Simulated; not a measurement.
All-electron atom: neutral seaborgium in [Rn] 5f14 6d4 7s2. Calculated with a radial shooting solver on a logarithmic mesh with Libxc functionals: Dirac Kohn-Sham, PBE, spin-unpolarised, spherical densities, point nucleus; open shells are shared between the two j in proportion to 2j + 1.

Radial electron density D(r) = 4 pi r^2 rho(r):

r (bohr),D(r) (e/bohr)
0.002538,126.3
0.003003,141.5
0.003552,155.7
0.004202,168.0
0.004971,177.0
0.00588,181.9
0.007011,181.9
0.008294,177.1
0.009811,169.2
0.01161,160.6
0.01373,155.1
0.01624,156.3
0.01921,165.9
0.02273,182.6
0.02688,200.5
0.0318,211.5
0.03762,209.3
0.0445,194.9
0.05264,178.8
0.06227,175.0
0.07367,189.0
0.08714,208.5
0.1031,211.2
0.1219,187.4
0.1442,155.2
0.1706,143.5
0.2019,155.8
0.2388,162.9
0.2825,140.0
0.3341,98.65
0.3953,69.31
0.4676,62.34
0.5531,62.75
0.6543,56.43
0.774,44.08
0.9156,32.01
1.083,22.69
1.281,15.54
1.528,9.864
1.807,6.208
2.138,4.019
2.529,2.717
2.992,1.812
3.539,1.100
4.186,0.5753
4.952,0.2523
5.858,0.09151
6.929,0.02687
8.197,0.006228
9.697,0.001124
11.47,0.0001565

D(r) has 5 maxima, at r = 0.00642, 0.0336, 0.0967, 0.231, 0.531 bohr, and minima at 0.0146, 0.0594, 0.168, 0.468 bohr, inside which lie 2.18, 10.66, 30.37, 63.85 electrons.

Timing: the calculation behind this took 0.26 s of wall time on one thread (processor not recorded).
